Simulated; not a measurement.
A set of 12 reactions (redistribution), with CCSD(T)/CBS values in kJ/mol:

```
                                                                                               reaction      ΔE
                     `CC=C([SiH3])[SiH3]` + `N[CH2][GaH][OH]` → `N[CH2][GaH][SiH3]` + `C/C=C(\O)[SiH3]`   121.0
                            `[NH2][AlH][BH]F` + `CB[Si]1(N)C=N1` → `CB[BH][AlH][NH2]` + `N[Si]1(F)C=N1`   -79.2
`O[B-]1(O)OC=CC=[O+]1` + `[CH3][Al]([CH3])[O]B(O)O` → `OB(O)OB(O)O` + `[CH3][Al-]1([CH3])[O]C=CC=[O+]1`  -134.8
                                                        `C=C[Se]CO` + `B[Se]C` → `B[Se]C=C` + `C[Se]CO`    -4.6
               `[SiH3][O][Al]([SH])[Cl]` + `F[Si](F)(S)S` → `[SiH3][O][Al]([SH])[SH]` + `F[Si](F)(S)Cl`    13.8
                                     `NB(F)[SiH3]` + `B[NH][AlH][Cl]` → `NB(F)[SiH2]Cl` + `B[NH][AlH2]`    66.4
                            `NB(F)[SiH3]` + `C[O][Al]([NH2])[Cl]` → `C[O][Al]([NH2])[SiH3]` + `NB(F)Cl`    56.7
                                 `C[SiH2][Se][Se]C` + `C=[CH][InH2]` → `C=C[Se][SiH2]C` + `C[Se][InH2]`   -71.4
                             `CO[SiH](N)F` + `C[SiH](N)[SiH2]N` → `C[Si@H](N)[Si@@H](N)F` + `CO[SiH2]N`     8.8
              `C[O][Sn][Br]` + `C[O][Sn]([OH])([Cl])[Cl]` → `C[O][Sn][O]C` + `[OH][Sn]([Cl])([Cl])[Br]`    21.6
                                                              `BCBC` + `B/C=C/CO` → `B/C=C/B` + `CBCCO`    23.7
                                    `N[SiH](O)[SiH2]F` + `[CH3][SbH2]` → `F[SiH2][SbH2]` + `C[SiH](N)O`   -75.8
```

Calculated with an electronic-structure code (gas phase, PBE0-D4/def2-TZVP geometries, no zero-point term in ΔE). CCSD(T)/CBS adds triple-zeta CCSD(T) − MP2 to the extrapolated MP2 energy (def2 sets, frozen cores). This one scheme is used for every species. Double bonds are as drawn, so ΔE can hold a change between cis and trans. Functionals use def2-TZVPP. def2 core potentials past Kr. For Br, Ga, In, Sb, Se, Sn outer-core shells are correlated without core-valence functions, which leaves a few kJ/mol of doubt a bond. Scalar relativity is left out up to krypton. One conformer a species, not always the lowest. Close contacts that the SMILES don't draw, and that count in the energies: H···B 1.32 Å in `CB[BH][AlH][NH2]`; H···Al 1.99 Å in `B[NH][AlH][Cl]`.

Question: Give the mean, mean absolute and largest difference (level minus CCSD(T)/CBS, kJ/mol) for: PBE-D4, r2SCAN-D4, PBE0-D4, ωB97X-V, r2SCAN, PBE0, HF/def2-TZVPP, MP2/def2-TZVPP, SCS-MP2/def2-TZVPP, CCSD/def2-TZVPP, CCSD(T)/def2-TZVPP, HF/def2-QZVPP, HF/CBS(def2), MP2/CBS(def2). (Estimate.)

Answer: the program gave:
```csv
level,mean,mean absolute,largest
PBE-D4,-0.4,6.2,-20.5
r2SCAN-D4,-0.6,3.4,-8.4
PBE0-D4,-1.6,3.5,-18.8
ωB97X-V,0.5,3.6,14.3
r2SCAN,-0.6,3.5,-9.2
PBE0,-1.5,4.1,-21.3
HF/def2-TZVPP,2.0,10.5,59.6
MP2/def2-TZVPP,0.1,3.5,13.5
SCS-MP2/def2-TZVPP,1.3,2.8,11.0
CCSD/def2-TZVPP,1.0,2.2,14.7
CCSD(T)/def2-TZVPP,1.1,1.8,8.7
HF/def2-QZVPP,1.7,10.2,57.3
HF/CBS(def2),1.7,10.2,57.0
MP2/CBS(def2),-1.0,4.4,-19.6
```

The largest T1 diagnostic in the set is 0.018, for `CB[Si]1(N)C=N1` (customary mark 0.02).

CCSD(T)/CBS is a level of theory with its own doubt, and the functionals carry their triple-zeta basis error, so these figures describe this set and don't rank the functionals.

Wall times of runs on species here (6 to 17 atoms): PBE-D4/def2-TZVPP single point (47 runs), 0.9 to 10 s each on 2 to 4 threads, plus one NVIDIA H100 GPU for 8 of the runs; r2SCAN-D4/def2-TZVPP single point (47 runs), 1.5 to 18 s each on 2 to 4 threads, plus one NVIDIA H100 GPU for 8 of the runs; wB97X-V/def2-TZVPP single point (47 runs), 2.6 to 29 s each on 2 to 4 threads, plus one NVIDIA H100 GPU for 8 of the runs; CCSD(T)/def2-QZVPP single point (2 runs), 18 to 20 s each on one NVIDIA H100 GPU, with 2 threads; PBE0-D4/def2-TZVP relaxation (47 runs), 7 s to 6.5 min each on 2 to 4 threads, plus one NVIDIA H100 GPU for 9 of the runs; PBE0-D4/def2-TZVP vibrational analysis (30 runs), 37 s to 8.1 min each on 2 to 4 threads, plus one NVIDIA H100 GPU for one of the runs. They ran on various AMD EPYC, Arm Neoverse and Intel Xeon processors (where recorded). Some hosts and some GPUs were shared, so the times are rough. The program was a development build.
